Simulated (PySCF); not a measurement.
Method: PySCF with B3LYP-D3(BJ)/def2-TZVP // r2SCAN-D4/def2-SVP. Gas-phase values, no solvent. One relaxed conformer stands for a flexible species; it need not be the lowest. B3LYP has the VWN-RPA correlation part, as in Gaussian. 

Reference species: [Zr(OCH3)3(Br)] (neutral, multiplicity 1).

```yaml
HOMO–LUMO gap: 7.04 eV
coordination_number: 4
mean_distance_from_the_central_atom_to_its_bonded_neighbours: 2.078 Å
```

Changed species: [Zr(OCH3)4] (0 of 4 OCH3 replaced by Br; the reference has 1 of 4 OCH3 replaced by Br).

### Question
What does the change do to the HOMO–LUMO gap, coordination number and mean distance from the central atom to its bonded neighbours?

### Answer
the HOMO–LUMO gap rises by 0.13 eV, to 7.17 eV; the coordination number is nearly the same; the mean distance from the central atom to its bonded neighbours falls by 0.139 Å, to 1.939 Å.
